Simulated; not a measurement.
TaS(NMe2)3 (C₆H₁₈N₃STa) was relaxed with PBE-D4 (def2-SVP) in these states: charge +1 doublet, neutral singlet. The geometries follow in no particular order.

In the def2 sets Ta takes a core potential; there is no spin–orbit coupling.

A:

Cartesian coordinates in Å:
```
Ta -0.833 -0.226 -0.245
S -2.885 -0.771 -0.852
N -0.549 -0.553 1.712
C 0.468 0.168 2.457
C -1.346 -1.436 2.552
H 0.022 0.803 3.259
H 1.055 0.839 1.796
H 1.188 -0.530 2.950
H -2.118 -1.952 1.951
H -0.707 -2.209 3.043
H -1.861 -0.868 3.363
N -0.471 1.712 -0.601
C 0.881 2.205 -0.797
C -1.480 2.749 -0.765
H 1.022 2.633 -1.819
H 1.629 1.394 -0.677
H 1.136 3.008 -0.064
H -2.494 2.329 -0.626
H -1.336 3.572 -0.025
H -1.431 3.206 -1.782
N 0.527 -1.298 -1.253
C 0.303 -1.964 -2.529
C 1.855 -1.539 -0.716
H 1.022 -1.604 -3.303
H -0.724 -1.773 -2.892
H 0.439 -3.069 -2.439
H 1.998 -1.026 0.257
H 2.040 -2.627 -0.546
H 2.650 -1.172 -1.409
```

B:

```xyz
29

Ta   -0.050   -0.829   -0.167
S    -0.179   -2.955   -0.593
N     1.773   -0.147   -0.747
C     2.163    1.233   -0.493
C     2.808   -0.915   -1.430
H     3.095    1.273    0.115
H     1.380    1.791    0.058
H     2.366    1.771   -1.447
H     2.478   -1.953   -1.610
H     3.062   -0.438   -2.404
H     3.741   -0.929   -0.822
N    -0.295   -0.537    1.828
C    -0.345    0.810    2.379
C    -0.435   -1.574    2.844
H    -1.301    0.976    2.925
H    -0.272    1.584    1.588
H     0.485    0.974    3.103
H    -0.388   -2.580    2.393
H     0.371   -1.477    3.607
H    -1.405   -1.459    3.380
N    -1.511    0.142   -1.191
C    -2.554   -0.474   -2.004
C    -1.597    1.595   -1.160
H    -3.560   -0.190   -1.620
H    -2.461   -1.574   -2.001
H    -2.490   -0.105   -3.054
H    -0.777    2.047   -0.566
H    -1.537    2.015   -2.190
H    -2.566    1.926   -0.722
```

**Question.** Judge from the bond lengths which geometry belongs to which state (an estimate).

**Answer.** A is the neutral singlet (Ta1–S2 2.208 Å, Ta1–N12 2.004 Å, Ta1–N3 2.004 Å); B is the charge +1 doublet (Ta1–S2 2.172 Å, Ta1–N12 2.031 Å, Ta1–N3 2.031 Å).

Of two timed runs behind this (PBE-D4/def2-SVP relaxation; inputs of 29 atoms), the shorter took 33 s of wall time and the longer 1.8 min, on one NVIDIA H100 GPU, with 2 threads of AMD EPYC 7R13. Launch command: `dft run in.yaml --threads 2 --pin off --events-out ev --progress --plain --max-ram 32768MiB --backend cuda --devices 0, --max-vram 18GiB`. The hosts and some GPUs were shared, and the program was a development build.
